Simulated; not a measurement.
Molecule: C6H11 (charge -1, singlet). It need not be the lowest isomer of its formula. Whether it binds its extra electron was not tested at this geometry. 
Geometry from a B3LYP-D3(BJ)/def2-TZVP optimisation:
```xyz
17

C      2.5082    -0.1932     0.0471
C      1.1302    -0.7763    -0.1760
C      0.0663     0.0460    -0.2658
C      0.0336     1.5714    -0.1986
C     -1.3196    -0.5513    -0.4451
C     -2.1796    -0.5249     0.8279
H      2.9315    -0.5870     0.9818
H      3.1955    -0.5350    -0.7393
H      2.6219     0.9163     0.0995
H     -0.4134     2.0075    -1.1062
H      1.0314     2.0006    -0.0889
H     -0.5702     1.9483     0.6403
H     -1.8748    -0.0316    -1.2463
H     -1.1810    -1.5893    -0.7565
H     -2.3288     0.4959     1.1930
H     -1.6741    -1.0890     1.6162
H     -3.1720    -0.9661     0.6691
```
Charge -1, spin multiplicity 1.

Basis-set convergence of Hartree-Fock and CCSD correlation energies (hartree) with the program. Correlated levels leave the core frozen unless marked. No spin-orbit coupling. Non-relativistic. This anion needs diffuse functions, which these sets lack.

```json
[
 {"basis": "cc-pVDZ", "functions": "139", "E(HF)": "-233.50895", "E(corr, CCSD)": "-0.93400"},
 {"basis": "cc-pVTZ", "functions": "334", "E(HF)": "-233.57738", "E(corr, CCSD)": "-1.10752"},
 {"basis": "cc-pVQZ", "functions": "660", "E(HF)": "(withheld)", "E(corr, CCSD)": "(withheld)"}
]
```

What belongs in the gaps?


- cc-pVQZ, E(HF): -233.59493
- cc-pVQZ, E(corr, CCSD): -1.15952
